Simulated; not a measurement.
Values are calculated unless marked as measured or tabulated.
The seaborgium ion Sg2+, 104 electrons, occupied as [Rn] 5f14 6d3 7s1.

Code: a radial shooting solver on a logarithmic mesh with Libxc functionals. Model: scalar-relativistic Kohn-Sham, LDA (Slater exchange, VWN5 correlation), spin-polarised, spherical densities, finite nucleus; open shells are filled with parallel spins first (spin-orbit coupling, left out, can overturn this in heavy ions); Fermi nuclear charge, rms radius 5.97 fm (estimated from 0.836 A^(1/3) + 0.57 fm).

Energy parts (eV):
| part | energy |
|---|---|
| total | -1100277.68 |
| kinetic | 1393287.69 |
| electron-nucleus | -2874767.62 |
| Hartree | 397389.97 |
| exchange-correlation | -16187.72 |

Orbitals (lengths in bohr, moments of r in powers of bohr; r(90%) holds 90 % of the orbital's charge):
orbital,occ.,eigenvalue (eV),r(90%)
1s up,1,-165600.3,0.0205
1s down,1,-165600.3,0.0205
2s up,1,-32840.17,0.0719
2s down,1,-32840.09,0.0719
2p up,3,-25615.59,0.0734
2p down,3,-25615.52,0.0734
3s up,1,-8670.124,0.175
3s down,1,-8670.089,0.175
3p up,3,-6724.845,0.189
3p down,3,-6724.809,0.189
3d up,5,-5398.162,0.179
3d down,5,-5398.109,0.179
4s up,1,-2403.891,0.362
4s down,1,-2403.824,0.362
4p up,3,-1772.595,0.403
4p down,3,-1772.528,0.403
4d up,5,-1267.388,0.425
4d down,5,-1267.312,0.425
4f up,7,-776.4446,0.422
4f down,7,-776.3744,0.422
5s up,1,-597.1890,0.711
5s down,1,-597.0501,0.711
5p up,3,-390.0684,0.821
5p down,3,-389.9342,0.821
5d up,5,-211.3883,0.957
5d down,5,-211.2297,0.957
6s up,1,-109.3615,1.53
6s down,1,-108.6049,1.52
6p up,3,-59.1882,1.97
6p down,3,-57.7594,1.94
5f up,7,-48.1521,1.34
5f down,7,-47.7341,1.32
7s up,1,-22.9491,3.74
6d up,3,-21.3399,3.08
7s down,0,-20.6391,3.86
6d down,0,-19.0830,3.11

The highest occupied level is 6d up at -21.340 eV. Spin moment in Bohr magnetons: 4. The density falls to 0.001 e/bohr^3 at r = 4.05 bohr. The spin density at the nucleus is 914.6 e/bohr^3 (1s 2.4, 2s -2.6, 3s 1.2, 4s 1.0, 5s 0.3, 6s -76.6, 7s 988.7). The electron density at the nucleus is 2.33e+07 e/bohr^3 (large components only). Summed over all electrons, <r^2> = 60.54 bohr^2, which gives a Langevin (diamagnetic) susceptibility term of -47.9 x 10^-6 cm^3/mol. For comparison, the ionisation energy in NIST's Atomic Spectra Database is 25.8 eV (semi-empirical). In exact Kohn-Sham theory the highest level is minus the ionisation energy, but local and semilocal functionals leave it too shallow, through self-interaction and a potential that decays too fast; potentials with the right tail come closer.

Run time: the calculation behind this needed 0.48 s (wall time) on one thread (processor not recorded).
